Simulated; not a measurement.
Reactions of C₃H₈SSi, SMILES `CC[SiH2]C=S`.

Calculated with an electronic-structure code (gas phase, PBE0-D4/def2-TZVP geometries, no zero-point term in ΔE). CCSD(T)/CBS is the MP2 limit (def2-TZVPP, def2-QZVPP) plus CCSD(T) − MP2 in def2-TZVPP, frozen cores. This one scheme is used for every species. Functionals use def2-TZVPP. B3LYP here is the variant with VWN-RPA as its local correlation; programs differ in this. For Br, Ge, Se outer-core shells are correlated without core-valence functions, which leaves a few kJ/mol of doubt a bond. Scalar relativity is left out up to krypton. Each species was taken in one conformer, which may not be the lowest.

```csv
reaction,ωB97X-V (kJ/mol),B2PLYP (kJ/mol),B3LYP-D4 (kJ/mol),CCSD/CBS(def2) (kJ/mol),CCSD(T)/CBS(def2) (kJ/mol)
`CC[SiH2]C=S` + H₂O → `O[SiH2]C=S` + ethane,-105,-112,-106,-103,-101
`CC[SiH2]C=S` + H₂ → `CC[SiH3]` + `C=S`,-19,-23,-15,-21,-14
`CC[SiH2]C=S` + `O=CO` → `CCOC=O` + `[SiH3]C=S`,62,62,64,66,67
`CC[SiH2]C=S` → `C[SiH2]CC=S`,-38,-39,-39,-35,-35
`CC[SiH2]C=S` + `[OH][AlH2]` → `[AlH2][O]C=S` + `CC[SiH3]`,16,16,15,31,31
`CC[SiH2]C=S` + H–F → `F[SiH2]C=S` + ethane,-139,-149,-140,-139,-135
`CC[SiH2]C=S` + H₂Se → `CC[SiH2][SeH]` + `C=S`,-62,-63,-59,-66,-64
`CC[SiH2]C=S` + `[Cl][GeH3]` → `C[CH2][GeH2][Cl]` + `[SiH3]C=S`,6,3,7,2,2
`CC[SiH2]C=S` + HBr → `CC[SiH2]Br` + `C=S`,-97,-98,-92,-100,-97
`CC[SiH2]C=S` + NH₃ → `N[SiH2]C=S` + ethane,-56,-61,-58,-57,-54
```

Largest T1 diagnostic: 0.018, for `[AlH2][O]C=S`.

Wall-clock times of runs on species here (2 to 13 atoms): PBE0-D4/def2-TZVPP single point (23 runs), 0.05 to 4.4 s each; PBE0-D4/def2-TZVP vibrational analysis (21 runs), 0.15 s to 4.1 min each. They ran on 2 to 4 threads of various AMD EPYC, Arm Neoverse and Intel Xeon processors (where recorded). Some hosts were shared, so the times are rough. The program was a development build.
